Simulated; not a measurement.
AlCl2Me (CH3AlCl2), relaxed as a singlet with RKS PBE0-D4/def2-SVP, starting from the GFN2-xTB geometry. Force threshold 0.02 eV/Å.

Start:

Cartesian coordinates in Å:
```
Al -0.259 0.566 -0.794
Cl -2.167 1.239 -1.018
Cl 1.107 1.104 -2.205
C 0.252 -0.562 0.762
H 0.494 0.050 1.635
H 1.132 -1.172 0.551
H -0.559 -1.226 1.067
```

(1) Estimate the energy that the relaxation releases and the steps that it takes.

(2) Does the start keep its bonding?

(3) Predict the relaxed structure.

Answers

(1) 10.3 kJ/mol, in 4 steps; 3.5 s on 4 threads of Arm Neoverse V2 on a shared host. No frequencies were taken in this run, so the end may be a saddle point.

(2) By distances, no bond broke or formed. The bond that changes most is Al1–Cl2, from 2.04 to 2.10 Å (atoms count from 1).

(3) 
Cartesian coordinates in Å:
```
Al -0.246 0.535 -0.752
Cl -2.205 1.245 -1.005
Cl 1.143 1.107 -2.218
C 0.251 -0.564 0.756
H 0.490 0.077 1.622
H 1.141 -1.174 0.539
H -0.574 -1.227 1.058
```
Bond lengths: 2 × Al–Cl 2.10 Å; 1 × Al–C 1.93 Å; 3 × C–H 1.10 Å.
